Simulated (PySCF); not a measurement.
## A computed series [M(H2O)]3+

Computed with PySCF 2.14.0, PBE0, def2-SVP on the ligands, density fitting, scalar-relativistic core potentials, no spin-orbit coupling, vacuum. Each member is relaxed from one template within its symmetry. Distances are means of the shortest metal–ligand contacts, charges and spins Mulliken's; removal energies are rigid, with the ligand's formal charge and no counterpoise, so too large; for an anion taken off a cation in vacuum most of it is the attraction of opposite charges, and multiply charged cations can part far more cheaply with an electron moved from ligand to metal. lcecp potentials hold a fixed number of 4f electrons in the core, out of states, spins and gaps.

| metal | basis on the metal | point group | M–H2O (Å) | charge on M (e) | removal of one H2O (eV) | strongest infrared band, degenerate modes summed (cm⁻¹) | unstable modes (below −25 cm⁻¹) |
| --- | --- | --- | --- | --- | --- | --- | --- |
| La | def2-SVP with ECP46 | C2v | 2.335 | 2.58 | 4.48 | 3467 | 0 |
| Eu | lcecp-1-SVP with ECP52 | C2v | 2.213 | 2.56 | 5.02 | 3405 | 0 |
| Dy | lcecp-1-SVP with ECP55 | C2v | 2.171 | 2.55 | 5.24 | 3386 | 0 |
| Tm | lcecp-1-SVP with ECP58 | C2v | 2.132 | 2.54 | 5.46 | 3368 | 0 |
| Lu | def2-SVP with ECP28 | C2v | 2.069 | 2.57 | 5.80 | 3332 | 0 |
| Ac | Stuttgart RSC 1997 with ECP60 | C2v | 2.402 | 2.61 | 4.18 | 3499 | 0 |

**Question.** A further member has point group C2v, M–H2O (Å) 2.246, charge on M (e) 2.57, removal of one H2O (eV) 4.87, strongest infrared band, degenerate modes summed (cm⁻¹) 3414, unstable modes (below −25 cm⁻¹) 0. Which metal is it?

**Answer.** Nd, lcecp-1-SVP with ECP49. The answer isn't unique; the calculation gave this one.

From Nd to Tm the M–H2O distance shrinks by 0.11 Å, the lanthanide contraction, and the energy to remove one H2O rises by 0.58 eV.

One start shape was tried for each, so a minimum needn't be the lowest isomer.

Time and hardware: 28 timed runs behind this (inputs of 4 atoms) took 0.1 s to 2 min of wall time each (median 6.6 s), on 2 threads of various AMD EPYC, Arm Neoverse and Intel Xeon processors. The hosts were shared, so the times are rough.
